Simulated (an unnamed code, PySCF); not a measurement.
Here is a job for the unnamed code.
Unnamed-code input:
```yaml
crystal:
  periodic: [false, false, false]
  atoms:
    - {symbol: Al, position_ang: [1.27861664, -0.10478913, -0.00879224]}
    - {symbol: Al, position_ang: [-1.27847983, 0.10484609, 0.02037651]}
    - {symbol: C, position_ang: [-0.03670196, 1.75562341, -0.31964601]}
    - {symbol: H, position_ang: [0.98916116, 1.90607584, 0.06485734]}
    - {symbol: H, position_ang: [-0.64017985, 2.51850419, 0.18371512]}
    - {symbol: H, position_ang: [-0.01312590, 2.02294181, -1.37683142]}
    - {symbol: O, position_ang: [1.80905857, -0.01905133, 1.54985466]}
    - {symbol: H, position_ang: [2.01234836, -0.03476708, 2.47020330]}
    - {symbol: O, position_ang: [2.29792983, 0.02830284, -1.29494058]}
    - {symbol: H, position_ang: [2.83484455, 0.05258999, -2.06927220]}
    - {symbol: C, position_ang: [0.02934674, -1.75868539, -0.30314788]}
    - {symbol: H, position_ang: [-0.98713227, -1.90523122, 0.10693582]}
    - {symbol: H, position_ang: [0.64463238, -2.51665061, 0.19329687]}
    - {symbol: H, position_ang: [-0.01915844, -2.03638178, -1.35680243]}
    - {symbol: O, position_ang: [-1.77195451, 0.03449775, 1.59188330]}
    - {symbol: H, position_ang: [-1.95345427, 0.05928468, 2.51657720]}
    - {symbol: O, position_ang: [-2.32786724, -0.04076578, -1.23997014]}
    - {symbol: H, position_ang: [-2.88291617, -0.07260220, -2.00112969]}
basis:
  gaussian:
    orbitals: STO-3G
hamiltonian:
  xc: revpbe
accuracy: high
```

### Question
Write the same job for PySCF.

### Answer
Several could match; the one computed here: 
```python
from pyscf import gto, scf, dft

mol = gto.M(
    atom='''
Al    1.27861664   -0.10478913   -0.00879224
Al   -1.27847983    0.10484609    0.02037651
C    -0.03670196    1.75562341   -0.31964601
H     0.98916116    1.90607584    0.06485734
H    -0.64017985    2.51850419    0.18371512
H    -0.01312590    2.02294181   -1.37683142
O     1.80905857   -0.01905133    1.54985466
H     2.01234836   -0.03476708    2.47020330
O     2.29792983    0.02830284   -1.29494058
H     2.83484455    0.05258999   -2.06927220
C     0.02934674   -1.75868539   -0.30314788
H    -0.98713227   -1.90523122    0.10693582
H     0.64463238   -2.51665061    0.19329687
H    -0.01915844   -2.03638178   -1.35680243
O    -1.77195451    0.03449775    1.59188330
H    -1.95345427    0.05928468    2.51657720
O    -2.32786724   -0.04076578   -1.23997014
H    -2.88291617   -0.07260220   -2.00112969
''',
    basis='sto-3g',
    verbose=4,
)

mf = dft.RKS(mol)
mf.xc = 'revpbe'
mf.grids.atom_grid = (99, 590)
mf.grids.prune = None
mf.kernel()
```

Both were run: the unnamed code gave -856.748345 Eh and PySCF -856.748346 Eh, 0.002 mEh apart.
